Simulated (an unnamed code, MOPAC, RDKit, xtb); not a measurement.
Noncovalent pair: HI (SMILES I) (first 2 atoms) with Si2H6 (SMILES [SiH3][SiH3]); geometry from B3LYP-D3(BJ)/def2-TZVP, rigid monomers moved along the line of their centres of mass till H2···Si3 is 3.54 Å.
(charge 0, multiplicity 1):
| atom | x (Å) | y (Å) | z (Å) |
|---|---|---|---|
| I | -0.6121 | -0.3548 | -0.5704 |
| H | 0.3242 | -0.2524 | 0.7434 |
| Si | -0.3664 | 0.0632 | 4.2008 |
| Si | 0.1280 | 0.2463 | 6.4849 |
| H | -1.1856 | -1.1422 | 3.9317 |
| H | 0.8924 | -0.0505 | 3.4184 |
| H | -1.0994 | 1.2586 | 3.7212 |
| H | -1.1247 | 0.3650 | 7.2697 |
| H | 0.9625 | 1.4468 | 6.7328 |
| H | 0.8682 | -0.9533 | 6.9453 |

Counterpoise-corrected where a basis set is named; no monomer relaxation. RDKit's UFF carries no charges.

The state reached by PM6 isn't checked.

The values were computed with the unnamed code (Gaussian basis) for Hartree–Fock, density functionals and correlated methods; MOPAC for PM6 (differences of heats of formation); RDKit for the force fields; xtb for the GFN methods.  In def2 rows elements past Kr take small-core potentials, without spin–orbit coupling.

Q: One of these levels gives -18.7 meV for the interaction energy. Name it.
A. HF/def2-TZVPPD
B. UFF
C. GFN1-xTB
D. PM6

A: D, PM6. The others give -32.6 (UFF), -52.9 (GFN1-xTB), 10.6 (HF/def2-TZVPPD)

The unnamed code is a first-principles code.
